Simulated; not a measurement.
Values are calculated unless marked as measured or tabulated.
Valence configurations of neutral polonium. Level of theory: Dirac Kohn-Sham, LDA (Slater exchange, Perdew-Wang correlation), spin-unpolarised, spherical densities, finite nucleus; open shells fill j = l - 1/2 first; Fermi nuclear charge, rms radius 5.5628 fm (a radial shooting solver on a logarithmic mesh with Libxc functionals). Energies are relative to [Hg] 6p4; eigenvalues in eV.

\begin{tabular}{lrrrrrr}
valence & E (eV) & e(4f5/2) & e(4f7/2) & e(5d3/2) & e(5d5/2) & e(6p1/2) \\ \hline
[Hg] 6p4 & 0.000 & -175.55 & -169.57 & -34.709 & -31.251 & -7.350 \\
[Xe] 4f14 5d10 6s1 6p5 & 12.002 & -177.51 & -171.53 & -36.515 & -33.034 & -8.238 \\
[Xe] 4f14 5d9.5 6s2 6p4.5 & 13.617 & -178.76 & -172.77 & -37.102 & -33.573 & -8.051 \\
[Xe] 4f14 5d9 6s2 6p5 & 28.145 & -181.98 & -175.99 & -39.477 & -35.878 & -8.740 \\
[Xe] 4f14 5d9 6s1 6p6 & 41.200 & -183.86 & -177.87 & -41.182 & -37.561 & -9.571 \\
[Xe] 4f13 5d9 6s2 6p6 & 208.17 & -203.15 & -197.00 & -46.400 & -42.459 & -10.196 \\
[Xe] 4f13.5 5d10 6s2 6p4.5 & 84.768 & -185.97 & -179.90 & -38.117 & -34.488 & -8.091 \\
[Xe] 4f14 5d8 6s2 6p6 & 59.919 & -188.46 & -182.47 & -44.186 & -40.446 & -10.086 \\
[Xe] 4f14 5d8.5 6s2 6p5.5 & 43.580 & -185.21 & -179.22 & -41.838 & -38.169 & -9.417 \\
\end{tabular}

NIST lists [Hg] 6p4 as the ground configuration; this level of theory agrees among the configurations tried. The energies are those of spherical spin-averaged densities, not of single terms.

Run times: 9 timed runs behind this needed 0.17 to 0.18 s of wall time each (median 0.17 s), on one thread (processor not recorded).
